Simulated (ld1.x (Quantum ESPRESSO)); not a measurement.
**Logarithmic derivatives: promethium, ultrasoft**

```json
{"Element": "Pm (Z = 61)", "Generator": "ld1.x (Quantum ESPRESSO) 7.5", "Type": "ultrasoft", "Functional": "BLYP", "Relativity": "scalar-relativistic", "Frozen core": "[Kr] 4d10 4f4", "Valence charge": "11", "Reference configuration": "5s2 5p6 5d2 6s1 6p0", "Partial waves": "5s (bound): rcut 2.00, rcutus 2.15 bohr; 6s (bound): rcut 2.00, rcutus 2.15 bohr; 5p (bound): rcut 2.95, rcutus 3.55 bohr; 6p (bound, empty): rcut 2.95, rcutus 3.55 bohr; 5d (bound): rcut 3.15, rcutus 3.45 bohr; 5d channel at 0.75 Ry: rcut 3.15, rcutus 3.45 bohr; 5f channel at -0.15 Ry: rcut 2.60, rcutus 3.50 bohr", "Local potential": "all-electron potential smoothed inside 1.95 bohr (lloc = -2)", "Core correction": "a·sin(br)/r model core inside 1.20 bohr", "Augmentation charge": "PSQ, inside the norm-conserving radii"}
```

The phase is arctan(r·u′/u) with u = r·R(r), unwrapped; energies in Ry, scanned from -5 to 5 Ry. A pole is an energy at which the radial function vanishes at the test radius. The pseudo phase is shifted by a multiple of π to meet the all-electron one at the reference energy, and phase errors are pseudo minus all-electron; the curves can meet again beyond the range given. Levels narrower than the energy grid can be missing from the lists of poles.

Problem. For each channel, where are the poles, and over which energies does the pseudopotential scatter like the atom?

Solution.

| channel | radius (bohr) | reference energy (Ry) | poles, all-electron | poles, pseudo | unbroken range about the reference energy with phases within 0.05 rad | phase error 1 Ry above the reference energy (rad) |
| --- | --- | --- | --- | --- | --- | --- |
| s | 3.84 | -0.25 | -3.18, 0.79 | -3.18, 0.77, 3.50 | below 1.7 | -0.004 |
| p | 3.84 | -0.07 | -1.72, 1.58 | -1.72, 1.33 | -0.8 to 0.2 | -0.053 |
| d | 3.84 | -0.13 | 0.15, 3.07 | 0.14, 2.28 | -0.2 to 1.1 | -0.002 |
| f | 3.84 | -0.15 | -0.41, 2.00 | 0.63, 4.86 | -0.4 to 0.1 | -1.834 |

The ghost test of this file was not conclusive. Its overlap operator is not positive definite in a basis up to 400 Ry (lowest eigenvalue p -0.62, d -2.11), so the file is unfit for use: the generalised eigenproblem breaks down once the basis is large enough, and its test numbers describe a broken file.

Phases in the f channel:

| E (Ry) | all-electron | pseudo |
| --- | --- | --- |
| -5.00 | 1.459 | -1.681 |
| -4.48 | 1.453 | -1.687 |
| -3.96 | 1.446 | -1.693 |
| -3.44 | 1.438 | -1.701 |
| -2.92 | 1.428 | -1.710 |
| -2.40 | 1.416 | -1.721 |
| -1.88 | 1.399 | -1.735 |
| -1.36 | 1.376 | -1.754 |
| -0.84 | 1.339 | -1.784 |
| -0.32 | -1.823 | -1.838 |
| 0.20 | -1.976 | -2.059 |
| 0.72 | -2.554 | -4.792 |
| 1.24 | -4.304 | -5.000 |
| 1.76 | -4.645 | -5.263 |
| 2.28 | -4.777 | -6.278 |
| 2.80 | -4.924 | -7.382 |
| 3.32 | -5.561 | -7.647 |
| 3.84 | -7.490 | -7.751 |
| 4.36 | -7.729 | -7.811 |
| 4.88 | -7.810 | -7.856 |

Timing: the run behind this took 12 s (wall time) on one thread (processor not recorded).
